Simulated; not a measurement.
Tl18+, 63 electrons, occupied as [Kr] 4d10 4f14 5s2 5p1 (the NIST ground configuration). All-electron calculation, Dirac Kohn-Sham, SOGGA, spin-unpolarised, spherical densities, point nucleus; open shells fill j = l - 1/2 first. Program: a radial shooting solver on a logarithmic mesh with Libxc functionals.

Normalised radial functions P(r) = r R(r) (large component), r in bohr:

r           4p3/2   4f5/2    5s1/2
0.002097   0.0151  0.0000   0.1664
0.003129   0.0310  0.0000   0.2066
0.004705   0.0634  0.0000   0.2421
0.007019   0.1235  0.0001   0.2542
0.01056    0.2319  0.0002   0.2145
0.01575    0.3978  0.0010   0.0920
0.02368    0.6068  0.0040  -0.1247
0.03533    0.7370  0.0150  -0.3437
0.05312    0.5440  0.0537  -0.3511
0.07925   -0.1550  0.1658   0.0423
0.1192    -0.9687  0.4395   0.5310
0.1778    -0.7103  0.9084   0.2488
0.2674     0.8798  1.4104  -0.6766
0.3989     1.7964  1.5144  -0.4453
0.5998     1.0623  1.0599   0.9857
0.8948     0.2301  0.4367   1.2607
1.346      0.0128  0.0770   0.4048
2.007      0.0001  0.0039   0.0302
3.019      0.0000  0.0000   0.0003

4p3/2: eigenvalue -970.93 eV, 2 radial nodes at r = 0.0738, 0.218 bohr, <r> = 0.425 bohr, 90 % of the charge inside 0.615 bohr. 4f5/2: eigenvalue -505.30 eV, 0 radial nodes, <r> = 0.446 bohr, 90 % of the charge inside 0.701 bohr. 5s1/2: eigenvalue -490.92 eV, 4 radial nodes at r = 0.0191, 0.0768, 0.199, 0.456 bohr, <r> = 0.804 bohr, 90 % of the charge inside 1.13 bohr.

Run time: the calculation behind this took 0.15 s of wall time on one thread of Arm Neoverse V2. The host was shared with other jobs, which can slow a run.
